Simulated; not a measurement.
Computed with an electronic-structure code on PBE0-D4/def2-TZVP structures; ΔE is electronic, products minus reactants. CCSD(T)/CBS adds triple-zeta CCSD(T) − MP2 to the extrapolated MP2 energy (def2 sets, frozen cores). Functionals use def2-TZVPP. B3LYP here is the variant with VWN-RPA as its local correlation; programs differ in this. One conformer a species, not always the lowest.

`N/C([SiH3])=C\O` → `CN1[SiH2]C1O`  (isomerisation)

`N/C([SiH3])=C\O`:

```xyz
12

N     0.185   -0.838    1.239
C    -0.101   -0.079    0.042
Si    1.112    1.080   -0.733
C    -1.328   -0.290   -0.462
O    -2.205   -1.126    0.096
H     0.397   -0.234    2.024
H     0.980   -1.453    1.112
H     0.512    1.700   -1.945
H     2.364    0.366   -1.115
H     1.510    2.153    0.223
H    -1.699    0.200   -1.354
H    -1.727   -1.480    0.874
```

`CN1[SiH2]C1O`:

```xyz
12

C     1.069    0.068    1.248
N    -0.071    0.029    0.372
Si   -1.102    1.000   -0.584
C    -0.057   -0.493   -0.971
O    -0.427   -1.823   -1.156
H     0.821    0.629    2.151
H     1.940    0.543    0.778
H     1.355   -0.944    1.548
H    -0.669    2.357   -1.014
H    -2.548    0.965   -0.256
H     0.862   -0.332   -1.542
H    -1.174   -2.000   -0.575
```

```csv
level,ΔE (kJ/mol),difference from CCSD(T)/CBS
PBE-D4,60.9,-6.4
r2SCAN-D4,63.5,-3.8
PBE0-D4,60.6,-6.7
B3LYP-D4,70.5,3.2
ωB97X-V,60.6,-6.7
ωB97M-V,64.9,-2.4
B2PLYP,68.4,1.1
PBE,60.7,-6.6
r2SCAN,63.4,-3.9
PBE0,60.4,-6.9
B3LYP,70.1,2.8
HF/def2-TZVPP,82.9,15.6
MP2/def2-TZVPP,61.8,-5.5
SCS-MP2/def2-TZVPP,64.7,-2.6
CCSD/def2-TZVPP,67.9,0.6
CCSD(T)/def2-TZVPP,68.5,1.2
HF/def2-QZVPP,81.5,14.2
MP2/def2-QZVPP,60.6,-6.7
SCS-MP2/def2-QZVPP,63.9,-3.4
HF/CBS(def2),81.3,14.0
MP2/CBS(def2),60.6,-6.7
CCSD/CBS(def2),66.7,-0.6
CCSD(T)/CBS,67.3,0
```

Largest T1 diagnostic among the species: 0.013.

In def2-TZVPP, CCSD(T) changes the Hartree–Fock value by −14.5 kJ/mol (the triples alone add +0.5 kJ/mol) and MP2 changes it by −21.2 kJ/mol.

CCSD(T)/CBS has its own doubt, a few kJ/mol and more with outer-core shells, so smaller differences from it don't rank the levels.

Wall-clock times of runs on species here (12 atoms): PBE-D4/def2-TZVPP single point (2 runs), 2.1 to 2.7 s each; B3LYP-D4/def2-TZVPP single point (2 runs), 3.9 to 4.8 s each; r2SCAN-D4/def2-TZVPP single point (2 runs), 4.1 to 4.8 s each; wB97M-V/def2-TZVPP single point (2 runs), 9.5 to 12 s each; MP2/def2-QZVPP single point (2 runs), 20 to 28 s each; CCSD(T)/def2-TZVPP single point (2 runs), 2.5 to 3.2 min each. They ran on 4 threads of Arm Neoverse V1 or Arm Neoverse V2. The hosts were shared, so the times are rough. The program was a development build.
